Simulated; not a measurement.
A set of 12 reactions (redistribution), with CCSD(T)/CBS values in kJ/mol:

```tsv
reaction	ΔE
`C[SiH2][NH][ZnH]` + `[OH][Al]([F])[SiH3]` → `[OH][Al]([F])[ZnH]` + `C[SiH2]N[SiH3]`	-39.1
`OPN[SiH3]` + `[SiH3][SiH2][SeH]` → `OP[SiH3]` + `[SiH3]N[SiH2][SeH]`	-41.5
`C[O][W](=[O])([F])=[S]` + `[NH2][Hf]([NH2])([F])[F]` → `C[O][W]([NH2])(=[O])=[S]` + `[NH2][Hf]([F])([F])[F]`	-69.5
`N[SiH2]O[SiH2]N` + `O=[C](O)[GeH3]` → `N[SiH2]O[SiH](N)O` + `O=[CH][GeH3]`	-84.3
`BCBF` + `[OH][Ga]([OH])[F]` → `[BH2][Ga]([OH])[F]` + `OCBF`	171.1
`OPN[SiH3]` + `OC[CH2][InH2]` → `O[PH][InH2]` + `OCCN[SiH3]`	67.3
`[F][Zn][CH2][SeH]` + `C#CC[SiH3]` → `[F][Zn][CH2][SiH3]` + `C#CC[SeH]`	-8.7
`[OH][Hf]([Cl])([Cl])[I]` + `[F][Ti]([F])([F])[SeH]` → `[OH][Hf]([Cl])([Cl])[SeH]` + `[F][Ti]([F])([F])[I]`	11.7
`C[Se]BCl` + `[OH][InH2]` → `C[Se][InH2]` + `OBCl`	-134.8
`SB(Cl)Br` + `[OH][Al]([O][SiH3])[O][SiH3]` → `[SiH3]OB(Cl)Br` + `[OH][Al]([SH])[O][SiH3]`	-18.1
`OPN[SiH3]` + `F[SiH]1C[Se]1` → `[SiH3]NP` + `O[Si]1(F)C[Se]1`	-71.9
`C[B](N)[GaH2]` + `FC=[Se]` → `CB(N)C=[Se]` + `[F][GaH2]`	-198.0
```

Program: an electronic-structure code. Geometries: PBE0-D4/def2-TZVP. ΔE: electronic, gas phase. CCSD(T)/CBS is the MP2 limit (def2-TZVPP, def2-QZVPP) plus CCSD(T) − MP2 in def2-TZVPP, frozen cores. This one scheme is used for every species. Functionals use def2-TZVPP. B3LYP here is the variant with VWN-RPA as its local correlation; programs differ in this. Elements past krypton have def2 core potentials. For Br, Ga, Ge, Hf, I, In, Se, Ti, W outer-core shells are correlated without core-valence functions, which leaves a few kJ/mol of doubt a bond. Scalar relativity is left out up to krypton. One conformer a species, not always the lowest. Close contacts that the SMILES don't draw, and that count in the energies: In···O 2.48 Å in `OC[CH2][InH2]`.

Problem. Give the mean, mean absolute and largest difference (level minus CCSD(T)/CBS, kJ/mol) for: PBE-D4, B3LYP-D4, ωB97X-V, ωB97M-V, B2PLYP, PBE, PBE0, B3LYP, CCSD/def2-TZVPP, CCSD(T)/def2-TZVPP, HF/def2-QZVPP, MP2/def2-QZVPP, MP2/CBS(def2), CCSD/CBS(def2). (Best estimate.)

Solution. Computed: 
| level | mean | mean absolute | largest |
| --- | --- | --- | --- |
| PBE-D4 | 2.7 | 9.5 | 25.8 |
| B3LYP-D4 | -2.0 | 5.2 | -18.3 |
| ωB97X-V | 0.3 | 4.7 | 12.4 |
| ωB97M-V | -1.1 | 4.3 | -10.6 |
| B2PLYP | -0.1 | 3.6 | -11.3 |
| PBE | 3.5 | 10.6 | 27.3 |
| PBE0 | 0.6 | 7.8 | -22.7 |
| B3LYP | -0.8 | 7.3 | -22.3 |
| CCSD/def2-TZVPP | -1.5 | 2.5 | -7.8 |
| CCSD(T)/def2-TZVPP | 0.0 | 2.2 | 5.7 |
| HF/def2-QZVPP | -7.3 | 10.1 | -29.2 |
| MP2/def2-QZVPP | 1.2 | 4.6 | 17.6 |
| MP2/CBS(def2) | 1.2 | 4.0 | 14.6 |
| CCSD/CBS(def2) | -1.5 | 1.9 | -4.3 |

The largest T1 diagnostic in the set is 0.023, for `[F][Ti]([F])([F])[SeH]` (customary mark 0.02).

CCSD(T)/CBS is a level of theory with its own doubt, and the functionals carry their triple-zeta basis error, so these figures describe this set and don't rank the functionals.

Wall times of runs on species here (4 to 14 atoms): PBE-D4/def2-TZVPP single point (46 runs), 0.9 to 16 s each on 2 to 8 threads, plus one NVIDIA H100 GPU for 2 of the runs; B3LYP-D4/def2-TZVPP single point (46 runs), 1.2 to 21 s each on 2 to 8 threads, plus one NVIDIA H100 GPU for 2 of the runs; wB97X-V/def2-TZVPP single point (46 runs), 2.4 to 32 s each on 2 to 8 threads, plus one NVIDIA H100 GPU for 2 of the runs; wB97M-V/def2-TZVPP single point (46 runs), 2.8 to 44 s each on 2 to 8 threads, plus one NVIDIA H100 GPU for 2 of the runs; PBE0-D4/def2-TZVP relaxation (46 runs), 7.5 s to 6.5 min each on 2 to 8 threads, plus one NVIDIA H100 GPU for 4 of the runs; PBE0-D4/def2-TZVP vibrational analysis (38 runs), 20 s to 7.5 min each on 2 to 8 threads, plus one NVIDIA H100 GPU for one of the runs. They ran on various AMD EPYC, Arm Neoverse and Intel Xeon processors (where recorded). Some hosts and some GPUs were shared with other jobs. The program was a development build.
